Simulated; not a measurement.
All-electron atom: Fr LXXXVII in 1s1.

Method: scalar-relativistic Kohn-Sham, PBEsol, spin-polarised, spherical densities, finite nucleus; open shells are filled with parallel spins first (spin-orbit coupling, left out, can overturn this in heavy ions); Fermi nuclear charge, rms radius 5.6951 fm; computed with a radial shooting solver on a logarithmic mesh with Libxc functionals.

Energy parts (eV):
part                      energy
total                 -116033.91
kinetic                149637.67
electron-nucleus      -265712.89
Hartree                   888.40
exchange-correlation     -847.10

Orbitals (lengths in bohr, moments of r in powers of bohr):
1s up: occ. 1; eigenvalue (eV) -115387.3; <r^2> 0.0002991
2s up: occ. 0; eigenvalue (eV) -29497.20; <r^2> 0.004122
2p up: occ. 0; eigenvalue (eV) -26870.82; <r^2> 0.003447

The highest occupied level is 1s up at -115387 eV. The density falls to 0.001 e/bohr^3 at r = 0.10 bohr. For comparison, the ionisation energy in NIST's Atomic Spectra Database is 115858 eV (theoretical). In exact Kohn-Sham theory the highest level is minus the ionisation energy, but local and semilocal functionals leave it too shallow, through self-interaction and a potential that decays too fast; potentials with the right tail come closer. Spin moment in Bohr magnetons: 1.

The run behind this took 0.04 s of wall time on one thread (processor not recorded).
